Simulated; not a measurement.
Reaction (hydrogenolysis of a B–O bond): `OB(Cl)CF` + H₂ → `FCBCl` + H₂O

Program: an electronic-structure code. Geometries: PBE0-D4/def2-TZVP. ΔE: electronic, gas phase. CCSD(T)/CBS is the MP2 limit (def2-TZVPP, def2-QZVPP) plus CCSD(T) − MP2 in def2-TZVPP, frozen cores. This one scheme is used for every species. Functionals use def2-TZVPP. Each species was taken in one conformer, which may not be the lowest.

**Question.** Is it downhill or uphill in electronic energy at CCSD(T)/CBS, and by how much? (Best estimate.)

**Answer.** Computed: Uphill: ΔE = +104.2 kJ/mol.

**Question.** What do these levels give: r2SCAN-D4, B97M-V, r2SCAN0-D4, B2PLYP, BLYP, r2SCAN? (Estimate.)

**Answer.** The program gave: r2SCAN-D4 114.8, B97M-V 113.2, r2SCAN0-D4 111.1, B2PLYP 107.4, BLYP 105.3, r2SCAN 114.0 kJ/mol.

Largest T1 diagnostic among the species: 0.012.

From r2SCAN to r2SCAN0 (25 % exact exchange), in def2-TZVPP and without D4, ΔE moves by −3.8 kJ/mol. The D4 term adds +5.1 kJ/mol with B3LYP and +2.7 kJ/mol with PBE0; it sums over pairs of atoms, weighted by their polarisabilities, and B3LYP, whose exchange is more repulsive, gets the larger term. In def2-TZVPP, CCSD(T) changes the Hartree–Fock value by +10.5 kJ/mol (the triples alone add +3.5 kJ/mol) and MP2 changes it by +14.2 kJ/mol.

B3LYP here is the variant with VWN-RPA as its local correlation; programs differ in this.

Wall times of runs on species here (2 to 8 atoms): CCSD(T)/def2-QZVPP single point (2 runs), 0.15 to 1.4 s each; r2SCAN0-D4/def2-TZVPP single point (4 runs), 0.15 to 5.5 s each; PBE0-D4/def2-TZVP relaxation (4 runs), 0.15 to 34 s each; PBE0-D4/def2-TZVP vibrational analysis (4 runs), 0.15 s to 2 min each. They ran on 2 threads of Arm Neoverse V1 or Arm Neoverse V2 (where recorded). Some hosts were shared, and the program was a development build.
